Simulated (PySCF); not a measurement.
**Dipole moment and polarisability of `C=C(/C=C/F)CB(O)O`**

Species: C5H8BFO2.
SMILES with atom numbers: `[CH2:1]=[C:2](/[CH:3]=[CH:4]/[F:5])[CH2:6][B:7]([OH:8])[OH:9]` (hydrogens: H10, H11 on C1; H12 on C3; H13 on C4; H14, H15 on C6; H16 on O8; H17 on O9)

Geometry (PBE0-D3(BJ)/def2-SVP, Å), atoms numbered from 1 in this order:
```
atom  x, y, z in Å
C1     0.679   -2.217   -0.020
C2     0.552   -0.896   -0.236
C3     1.708   -0.023   -0.048
C4     1.703    1.301   -0.217
F5     2.797    2.034   -0.034
C6    -0.754   -0.283   -0.655
B7    -1.493    0.590    0.446
O8    -2.573    1.375    0.144
O9    -1.080    0.553    1.735
H10    1.628   -2.649    0.307
H11   -0.164   -2.899   -0.153
H12    2.651   -0.485    0.257
H13    0.842    1.907   -0.514
H14   -0.613    0.329   -1.565
H15   -1.454   -1.084   -0.950
H16   -2.812    1.355   -0.787
H17   -1.632    1.106    2.299
```

Level: PBE0/def2-SVPD (PySCF), static field, nuclei fixed, core orbitals frozen in the response. The polarisability tensor in these axes (au):

```
x    83.49   1.25   2.73
y     1.25 108.25  -2.23
z     2.73  -2.23  66.12
```

Q: Give the principal values, the mean and the anisotropy Δα = √{½[(α1 − α2)² + (α2 − α3)² + (α1 − α3)²]}.

A: Principal values 65.57, 83.87 and 108.42 au; mean 85.95 au = 12.74 Å³ = 14.17 × 10⁻⁴⁰ C²·m²/J; Δα = 37.24 au (43 % of the mean).

Q: What is the dipole moment, and where does it point?

A: (-2.23, -0.17, -1.19) D, 2.54 D in size, pointing from the negative to the positive side. Measured along this direction, the outermost atoms are F5 at the negative end and H16 at the positive end.

Q: Rayleigh depolarisation ratio (linearly polarised light, static tensor)?

A: ρ = 3Δα²/(45ᾱ² + 4Δα²) = 4161.5/(332458 + 5548.6) = 0.0123.

Q: Estimate the molar refractivity from the static electronic polarisability.

A: Lorentz–Lorenz: R = (4π/3)N_A α = 2.5225 cm³/(mol·Å³) × 12.74 Å³ = 32.1 cm³/mol, in the limit of long wavelengths.

Q: Find the Langevin capture rate constant for NH4+ (18.034 u) meeting this molecule (130.060 u), k = 2.342 × 10⁻⁹ cm³/s × √(α in Å³ / reduced mass in u).

A: The reduced mass is 15.84 u, so k = 2.10 × 10⁻⁹ cm³/s. The formula leaves out the permanent dipole, which adds to the capture rate.

Geometry: PBE0-D3(BJ)/def2-SVP, one conformer, isolated molecule.

The run behind these numbers computed excited states and ΔSCF ions as well. The run took 1.8 min on one thread of an Arm Neoverse V2, shared host with 192 logical CPUs at a one-minute load of 90, and the process peaked at 1.1 GiB of memory.
